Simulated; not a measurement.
Reactions of `BBCBI`.

Gas-phase electronic energies from the program, PBE0-D4/def2-TZVP geometries. CCSD(T)/CBS adds triple-zeta CCSD(T) − MP2 to the extrapolated MP2 energy (def2 sets, frozen cores). This one scheme is used for every species. Functionals use def2-TZVPP. B3LYP here is the variant with VWN-RPA as its local correlation; programs differ in this. def2 core potentials past Kr. For I outer-core shells are correlated without core-valence functions, which leaves a few kJ/mol of doubt a bond. One conformer a species, not always the lowest.

```
                                   reaction  HF/CBS(def2) (kJ/mol)  MP2/CBS(def2) (kJ/mol)  B3LYP-D4 (kJ/mol)  PBE-D4 (kJ/mol)  CCSD(T)/CBS(def2) (kJ/mol)
             `BBCBI` + HCl → `BBCl` + `CBI`                    -88                     -72                -74              -69                         -71
              `BBCBI` + H₂O → `BBO` + `CBI`                   -127                     -99               -110             -100                        -102
        `BBCBI` + SiH₄ → `BB[SiH3]` + `CBI`                     23                      30                 18               11                          23
`BBCBI` + `C=CC(F)F` → `BBC(F)C=C` + `FCBI`                     87                      82                 71               71                          80
  `BBCBI` + `CC(=O)F` → `BBC(C)=O` + `FCBI`                    128                     139                118              118                         128
   `BBCBI` + fluoromethane → `FCBI` + `BBC`                     21                      32                 21               21                          27
              `BBCBI` + H–F → `BB` + `FCBI`                     93                     144                110              118                         129
       `BBCBI` + ethylene → `C=CBI` + `BBC`                    -14                      -4                -10               -8                          -4
```

Largest T1 diagnostic: 0.019, for `BBC(C)=O`.

Wall times of runs on species here (2 to 13 atoms): PBE-D4/def2-TZVPP single point (19 runs), 0.2 to 3.7 s each; PBE0-D4/def2-TZVPP single point (19 runs), 0.15 to 3.9 s each; B3LYP-D4/def2-TZVPP single point (19 runs), 0.25 to 6.5 s each; PBE0-D4/def2-TZVP relaxation (19 runs), 0.65 to 57 s each; CCSD(T)/def2-TZVPP single point (19 runs), 0.25 s to 13 min each; PBE0-D4/def2-TZVP vibrational analysis (18 runs), 0.8 s to 3.7 min each. They ran on 2 to 4 threads of various AMD EPYC, Arm Neoverse and Intel Xeon processors (where recorded). Some hosts were shared with other jobs. The program was a development build.
